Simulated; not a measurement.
The numbers below are computed, except where a source is named.
Lr63+, configuration [Kr] 4d4. Code: a radial shooting solver on a logarithmic mesh with Libxc functionals. Model: scalar-relativistic Kohn-Sham, PBEsol, spin-unpolarised, spherical densities, point nucleus.

Normalised radial functions P(r) = r R(r), r in bohr:

```
   r/bohr * 3d (the largest magnitude, 3.01, reaches the edge; | marks zero)
 0.001037 *
  0.00117 *
 0.001329 *
 0.001511 *
 0.001703 *
 0.001936 *
   0.0022 *
 0.002481 *
  0.00282 *
 0.003205 *
 0.003613 *
 0.004107 *
  0.00463 *
 0.005263 *
 0.005981 *
 0.006744 *
 0.007665 |*
 0.008711 |*
 0.009822 |*
  0.01116 | *
  0.01269 | *
  0.01431 |  *
  0.01626 |   *
  0.01833 |    *
  0.02083 |      *
  0.02368 |        *
   0.0267 |           *
  0.03035 |              *
  0.03449 |                  *
  0.03889 |                      *
   0.0442 |                           *
  0.04983 |                                 *
  0.05664 |                                      *
  0.06437 |                                            *
  0.07258 |                                                *
  0.08249 |                                                    *
  0.09375 |                                                      *
   0.1057 |                                                      *
   0.1201 |                                                   *
   0.1365 |                                              *
    0.154 |                                        *
    0.175 |                                *
   0.1973 |                        *
   0.2242 |                *
   0.2548 |          *
   0.2873 |     *
   0.3266 |  *
   0.3712 |*
   0.4185 |*
   0.4756 *
   0.5406 *
   0.6095 *
   0.6927 *
    0.781 *
   0.8877 *
    1.009 *
    1.138 *
    1.293 *
```

3d: eigenvalue -8584.0 eV, 0 radial nodes, <r> = 0.118 bohr, 90 % of the charge inside 0.181 bohr.

Cost: the run behind this took 0.14 s on one thread (processor not recorded).
